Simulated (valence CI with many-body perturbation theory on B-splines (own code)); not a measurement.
# Sg24+: electric-dipole lines

Calculated by valence CI with perturbative core correlation (CI+MBPT): four valence electrons over a frozen Dirac-Fock core [Xe] 4f14 5d10, a basis of 8 s, 8 p, 9 d, 9 f, 6 g, 3 h, 2 i functions for each j, with the one-electron correlation potential Σ1 (screened to all orders), the two-electron term Σ2, the three-electron term Σ3, Breit, model QED; selected single and double excitations, second order for the rest, scaled by the run's own slope (own B-spline code, finite nucleus).

No measured levels were compared; by estimate terms of the open shell hold to a few per cent of their energy, and close levels can change places; configurations with another count of f electrons can be misplaced by thousands of cm⁻¹. Core correlation moves these levels by up to 20000 cm⁻¹, and in measured spectra 5 to 20 % of such shifts remained as error; rates that hang on mixing are uncertain with them. The start configuration was taken from a lighter ion of the sequence.

Lines 101 to 150 of 160 in falling wavelength, among levels below 20.218 eV, chosen from the strongest by gf and those to the six lowest levels. Wavelengths and rates use the calculated energies, so an error of 2000 cm⁻¹ moves a line at 115.0 nm by 2.3 % and its rate by three times that or more. Electric multipoles are in the length gauge, E1 and E2 with the static RPA response of the core. Weak lines are less certain than strong ones. Lines between different terms over intervals too small for the method are left out, as are lines whose strength nearly cancels. Where a level lies close to another of its J and parity, the split of strength between their lines is uncertain. The highest levels of a list are the least certain.

Levels are named by their leading jj configuration (3d3/2^4 stands for four electrons in 3d with j = 3/2), which in mixed levels can hold well under half, so a name can repeat and another be missing. Letters in brackets count levels of one name in rising energy.

| λ vac (nm) | Upper | Lower | A (s⁻¹) | S (a.u.) |
| --- | --- | --- | --- | --- |
| 115.0 | (5f5/2 5f7/2^2 6s) J=5 [b] | (5f5/2 5f7/2 6s^2) J=6 | 1.76e+04 | 1.45e-04 |
| 115.0 | (5f5/2^2 5f7/2 6s) J=5 [d] | (5f5/2 5f7/2 6s^2) J=5 | 3.81e+03 | 3.14e-05 |
| 112.6 | (5f5/2 5f7/2^2 6s) J=3 [b] | (5f5/2 5f7/2 6s^2) J=2 | 2.52e+04 | 1.25e-04 |
| 108.7 | (5f5/2 5f7/2^2 6s) J=4 [a] | (5f5/2 5f7/2 6s^2) J=3 | 8.36e+04 | 4.78e-04 |
| 108.7 | (5f5/2 5f7/2^2 6s) J=6 [c] | (5f5/2 5f7/2 6s^2) J=6 | 2.99e+04 | 2.47e-04 |
| 108.6 | (5f5/2 5f7/2^2 6s) J=4 [a] | (5f5/2 5f7/2 6s^2) J=4 | 1.81e+04 | 1.03e-04 |
| 108.0 | (5f5/2^2 5f7/2 6s) J=4 [d] | (5f5/2 5f7/2 6s^2) J=5 | 7.18e+04 | 4.02e-04 |
| 107.1 | (5f5/2^2 5f7/2 6s) J=4 [a] | (5f5/2^2 6s^2) J=4 | 2.54e+04 | 1.39e-04 |
| 107.1 | (5f5/2^2 5f7/2 6s) J=1 [a] | (5f5/2^2 6s^2) J=2 | 1.28e+05 | 2.33e-04 |
| 106.3 | (5f5/2 5f7/2^2 6s) J=2 [b] | (5f5/2 5f7/2 6s^2) J=2 | 2.35e+05 | 6.98e-04 |
| 106.3 | (5f5/2 5f7/2^2 6s) J=6 [a] | (5f5/2 5f7/2 6s^2) J=5 | 3.62e+02 | 2.79e-06 |
| 105.3 | (5f5/2^2 5f7/2 6s) J=2 [b] | (5f5/2^2 6s^2) J=2 | 1.64e+05 | 4.72e-04 |
| 103.7 | (5f5/2^2 5f7/2 6s) J=3 [a] | (5f5/2^2 6s^2) J=4 | 8.92e+02 | 3.44e-06 |
| 102.8 | (5f5/2^2 5f7/2 6s) J=3 [b] | (5f5/2^2 6s^2) J=2 | 3.40e+02 | 1.28e-06 |
| 102.4 | (5f5/2 5f7/2^2 6s) J=5 [a] | (5f5/2 5f7/2 6s^2) J=5 | 4.89e+04 | 2.85e-04 |
| 102.3 | (5f5/2 5f7/2^2 6s) J=2 [a] | (5f5/2 5f7/2 6s^2) J=3 | 4.74e+04 | 1.25e-04 |
| 101.9 | (5f5/2 5f7/2^2 6s) J=3 [a] | (5f5/2 5f7/2 6s^2) J=3 | 3.34e+04 | 1.22e-04 |
| 101.6 | (5f5/2^2 5f7/2 6s) J=5 [b] | (5f5/2^2 6s^2) J=4 | 1.03e+04 | 5.84e-05 |
| 100.6 | (5f5/2 5f7/2^2 6s) J=4 [b] | (5f5/2 5f7/2 6s^2) J=3 | 1.29e+04 | 5.80e-05 |
| 100.3 | (5f5/2 5f7/2^2 6s) J=4 [a] | (5f5/2 5f7/2 6s^2) J=5 | 4.63e+03 | 2.08e-05 |
| 97.51 | (5f5/2^2 5f7/2 6s) J=3 [c] | (5f5/2^2 6s^2) J=2 | 5.66e+04 | 1.81e-04 |
| 97.06 | (5f5/2 5f7/2^2 6s) J=5 [b] | (5f5/2 5f7/2 6s^2) J=4 | 1.18e+05 | 5.84e-04 |
| 96.59 | (5f5/2^3 5f7/2) J=5 | (5f5/2^3 6s) J=5 | 5.46e+03 | 2.67e-05 |
| 95.58 | (5f5/2 5f7/2^2 6s) J=6 [b] | (5f5/2 5f7/2 6s^2) J=5 | 2.89e+04 | 1.62e-04 |
| 95.16 | (5f5/2 5f7/2^2 6s) J=1 | (5f5/2^2 6s^2) J=0 | 5.89e+04 | 7.52e-05 |
| 94.29 | (5f5/2^2 5f7/2 6s) J=2 [c] | (5f5/2^2 6s^2) J=2 | 8.96e+03 | 1.85e-05 |
| 93.93 | (5f5/2^2 5f7/2 6s) J=4 [b] | (5f5/2^2 6s^2) J=4 | 5.33e+04 | 1.96e-04 |
| 93.31 | (5f5/2 5f7/2^2 6s) J=4 [b] | (5f5/2 5f7/2 6s^2) J=5 | 5.23e+03 | 1.89e-05 |
| 92.88 | (5f5/2^2 5f7/2 6s) J=1 [b] | (5f5/2^2 6s^2) J=2 | 1.18e+01 | 1.40e-08 |
| 92.79 | (5f5/2 5f7/2^2 6s) J=3 [b] | (5f5/2 5f7/2 6s^2) J=3 | 1.78e+04 | 4.90e-05 |
| 92.68 | (5f5/2 5f7/2^2 6s) J=3 [b] | (5f5/2 5f7/2 6s^2) J=4 | 4.27e+04 | 1.17e-04 |
| 90.86 | (5f5/2^2 5f7/2 6s) J=4 [c] | (5f5/2^2 6s^2) J=4 | 1.15e+04 | 3.83e-05 |
| 90.69 | (5f5/2 5f7/2^2 6s) J=4 [c] | (5f5/2 5f7/2 6s^2) J=5 | 2.20e+03 | 7.30e-06 |
| 90.67 | (5f5/2^2 5f7/2 6s) J=3 [b] | (5f5/2^2 6s^2) J=4 | 3.74e+03 | 9.62e-06 |
| 90.39 | (5f5/2 5f7/2^2 6s) J=5 [b] | (5f5/2 5f7/2 6s^2) J=5 | 4.10e+02 | 1.64e-06 |
| 88.75 | (5f5/2^2 5f7/2 6s) J=3 [d] | (5f5/2^2 6s^2) J=2 | 6.43e+04 | 1.55e-04 |
| 88.49 | (5f5/2 5f7/2^2 6s) J=2 [b] | (5f5/2 5f7/2 6s^2) J=3 | 7.58e+04 | 1.30e-04 |
| 87.55 | (5f5/2^3 5f7/2) J=5 | (5f5/2^3 6s) J=4 | 1.25e+00 | 4.55e-09 |
| 86.55 | (5f5/2^2 5f7/2 6s) J=3 [c] | (5f5/2^2 6s^2) J=4 | 1.02e+04 | 2.29e-05 |
| 86.45 | (5f5/2 5f7/2^2 6s) J=6 [c] | (5f5/2 5f7/2 6s^2) J=5 | 3.05e+05 | 1.26e-03 |
| 85.97 | (5f5/2 5f7/2^2 6s) J=5 [c] | (5f5/2 5f7/2 6s^2) J=5 | 1.42e+05 | 4.91e-04 |
| 85.66 | (5f5/2^2 5f7/2 6s) J=1 [c] | (5f5/2^2 6s^2) J=2 | 6.62e+05 | 6.16e-04 |
| 85.07 | (5f5/2^2 5f7/2 6s) J=2 [d] | (5f5/2^2 6s^2) J=2 | 3.58e+04 | 5.44e-05 |
| 82.96 | (5f5/2^2 5f7/2 6s) J=5 [c] | (5f5/2^2 6s^2) J=4 | 1.00e+05 | 3.10e-04 |
| 79.58 | (5f5/2^2 5f7/2 6s) J=3 [d] | (5f5/2^2 6s^2) J=4 | 2.84e+04 | 4.94e-05 |
| 77.43 | (5f5/2^2 5f7/2 6s) J=5 [d] | (5f5/2^2 6s^2) J=4 | 9.43e+04 | 2.38e-04 |
| 74.26 | (5f5/2 5f7/2^2 6s) J=2 [a] | (5f5/2^2 6s^2) J=2 | 2.19e+02 | 2.22e-07 |
| 74.20 | (5f5/2^2 5f7/2 6s) J=4 [d] | (5f5/2^2 6s^2) J=4 | 2.09e+05 | 3.79e-04 |
| 74.04 | (5f5/2 5f7/2^2 6s) J=3 [a] | (5f5/2^2 6s^2) J=2 | 1.12e+05 | 1.58e-04 |
| 71.50 | (5f5/2 5f7/2^2 6s) J=5 [a] | (5f5/2^2 6s^2) J=4 | 1.18e+04 | 2.34e-05 |

Run time: the run behind this took 9.2 min of wall time on one thread of Intel Xeon at 2.3 GHz. The host was shared, so the time is rough.
